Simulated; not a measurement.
The numbers below are computed, except where a source is named.
All-electron atom: U IV in [Rn] 5f3 (the NIST ground configuration). Code: a radial shooting solver on a logarithmic mesh with Libxc functionals. Model: non-relativistic Kohn-Sham, TPSS, spin-polarised, spherical densities, point nucleus; open shells are filled with parallel spins first (spin-orbit coupling, left out, can overturn this in heavy ions); meta-GGA in the generalised Kohn-Sham scheme; relativity is left out, which matters for an element this heavy.

Unscreened Slater integrals over Kohn-Sham orbitals (eV). They are taken over the spin-up orbitals.

integral,value
"F0(5f,5f)",19.416
"F2(5f,5f)",9.7116
"F4(5f,5f)",6.3409
"F6(5f,5f)",4.6525
"F0(5f,6p)",15.068
"F2(5f,6p)",6.5600
"G2(5f,6p)",4.0420
"G4(5f,6p)",3.0479
"F0(5f,6s)",16.201
"G3(5f,6s)",4.2676
"F0(5f,5d)",22.541
"F2(5f,5d)",10.813
"F4(5f,5d)",6.9871
"G1(5f,5d)",12.917
"G3(5f,5d)",7.9900
"G5(5f,5d)",5.7016
"F0(6p,6p)",13.244
"F2(6p,6p)",7.3141
"F0(6p,6s)",13.882
"G1(6p,6s)",9.5935
"F0(6p,5d)",16.181
"F2(6p,5d)",5.1908
"G1(6p,5d)",1.3677
"G3(6p,5d)",1.3618
"F0(6s,6s)",14.659
"F0(6s,5d)",17.624
"G2(6s,5d)",1.9543
"F0(5d,5d)",27.787
"F2(5d,5d)",14.785
"F4(5d,5d)",10.086

Derived for the open shells (J is the average intra-shell exchange parameter used in DFT+U). 5f: F4/F2 = 0.653, F6/F2 = 0.479, J = (286 F2 + 195 F4 + 250 F6)/6435 = 0.8045 eV.

Run time: the calculation behind this needed 0.27 s (wall time) on one thread (processor not recorded).
